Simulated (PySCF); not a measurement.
# Electron correlation in Rf⁹²⁺ (rutherfordium, charge +92)

[Ne] 3s2, closed-shell 1S. All numbers are calculated (PySCF 2.14, the non-relativistic Hamiltonian (point nucleus), in an even-tempered Gaussian basis (16 s from 39 bohr⁻², ratio 2.5; 10 p from 51 bohr⁻², ratio 2.5; 4 d from 180 bohr⁻², ratio 2.7; 4 f from 270 bohr⁻², ratio 2.7)). Frozen: 1s2; 10 electrons correlated; the 17 highest virtual orbitals of each spin left out.

```
  level  correlation energy (mhartree)
   CCSD                        -708.79
    (T)                          -1.76
CCSD(T)                        -710.55
```

Diagnostics: T1 = 0.00011, D1 = 0.0003, largest double amplitude 0.086.

Problem. Is a single reference adequate?

Solution. Mostly. T1 lies below 0.03, but a double amplitude of this size points to a near-degeneracy that CCSD handles and MP2 describes poorly.

At this charge a non-relativistic calculation is a model, useful for the Z dependence of the correlation energy.
